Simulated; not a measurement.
Reaction (formal exchange of groups at a C–C bond): `C=C[CH2][Al]([Cl])[Cl]` + `O=CO` → `C=CC(=O)O` + `[CH3][Al]([Cl])[Cl]`

Program: an electronic-structure code. Geometries: PBE0-D4/def2-TZVP. ΔE: electronic, gas phase. CCSD(T)/CBS adds triple-zeta CCSD(T) − MP2 to the extrapolated MP2 energy (def2 sets, frozen cores). This one scheme is used for every species. Functionals use def2-TZVPP. One conformer a species, not always the lowest.

```csv
level,ΔE (kJ/mol),difference from CCSD(T)/CBS
PBE-D4,-28.1,6.3
BLYP-D4,-37.4,-3.0
ωB97X-V,-33.9,0.5
r2SCAN0,-32.8,1.6
LC-ωPBE,-34.0,0.4
CCSD/def2-SVP,-38.2,-3.8
SCS-MP2/def2-TZVPP,-31.6,2.8
CCSD/def2-TZVPP,-36.1,-1.7
MP2/def2-QZVPP,-27.5,6.9
MP2/CBS(def2),-27.9,6.5
CCSD(T)/CBS,-34.4,0
```

Largest T1 diagnostic among the species: 0.016.

Leaving LDA and LC-ωPBE aside and taking each functional with its dispersion term where it has one, the values, not all of them listed here, spread over 13.3 kJ/mol, from CAM-B3LYP-D4 to revPBE-D4. LDA lies +6.1 kJ/mol from PBE without D4. The D4 term adds +7.8 kJ/mol with B3LYP and +4.5 kJ/mol with PBE0; it sums over pairs of atoms, weighted by their polarisabilities, and B3LYP, whose exchange is more repulsive, gets the larger term. In def2-TZVPP, CCSD(T) changes the Hartree–Fock value by +19.3 kJ/mol (the triples alone add +2.9 kJ/mol) and MP2 changes it by +25.7 kJ/mol.

B3LYP here is the variant with VWN-RPA as its local correlation; programs differ in this.

CCSD(T)/CBS has its own doubt, a few kJ/mol and more with outer-core shells, so smaller differences from it don't rank the levels.

Wall-clock times of runs on species here (5 to 11 atoms): revPBE-D4/def2-TZVPP single point (4 runs), 0.5 to 4.3 s each on 2 to 4 threads; LC-wPBE/def2-TZVPP single point (4 runs), 0.65 to 6 s each on 2 to 4 threads; MP2/def2-QZVPP single point (3 runs), 6 to 52 s each on 4 threads; CCSD(T)/def2-QZVPP single point, 8 min on 2 threads. They ran on various AMD EPYC and Arm Neoverse processors. The hosts were shared, so the times are rough. The program was a development build.
